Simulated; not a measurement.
Reactions of `[CH3][AlH][CH2]F`.

Gas-phase electronic energies from the program, PBE0-D4/def2-TZVP geometries. CCSD(T)/CBS adds triple-zeta CCSD(T) − MP2 to the extrapolated MP2 energy (def2 sets, frozen cores). This one scheme is used for every species. For Ge outer-core shells are correlated without core-valence functions, which leaves a few kJ/mol of doubt a bond. Scalar relativity is left out up to krypton. One conformer a species, not always the lowest.

(1) Order these by ΔE at CCSD(T)/CBS, lowest first. (Best estimate.)
A. `[CH3][AlH][CH2]F` + `[SH][GeH3]` → `[CH3][AlH][S][GeH3]` + fluoromethane
B. `[CH3][AlH][CH2]F` + `BO` → `B[O][AlH][CH3]` + fluoromethane
C. `[CH3][AlH][CH2]F` + `[NH2][AlH2]` → `[CH3][AlH][NH][AlH2]` + fluoromethane
D. `[CH3][AlH][CH2]F` + H₂ → `[CH3][AlH][CH3]` + H–F
E. `[CH3][AlH][CH2]F` + `N=CO` → `O/C=N/CF` + `[CH3][AlH2]`
F. `[CH3][AlH][CH2]F` + `NC[SiH3]` → `FCNC[SiH3]` + `[CH3][AlH2]`
G. `[CH3][AlH][CH2]F` + `C[O][Ge][SH]` → `C[O][Ge][S]C` + `F[CH2][AlH2]`
H. `[CH3][AlH][CH2]F` + silanol → `[CH3][AlH][O][SiH3]` + fluoromethane

Largest T1 diagnostic: 0.015, for `C[O][Ge][SH]`.

Results:

(1) H (-46.2 kcal/mol), B (-40.4 kcal/mol), A (-37.7 kcal/mol), D (-34.1 kcal/mol), C (-30.2 kcal/mol), F (-1.0 kcal/mol), E (+2.8 kcal/mol), G (+13.1 kcal/mol).

Wall-clock times of runs on species here (2 to 13 atoms): PBE0-D4/def2-TZVP relaxation (21 runs), 0.15 s to 2.1 min each; PBE0-D4/def2-TZVP vibrational analysis (21 runs), 0.15 s to 6.8 min each. They ran on 2 to 4 threads of various Arm Neoverse and Intel Xeon processors (where recorded). Some hosts were shared, so the times are rough. The program was a development build.
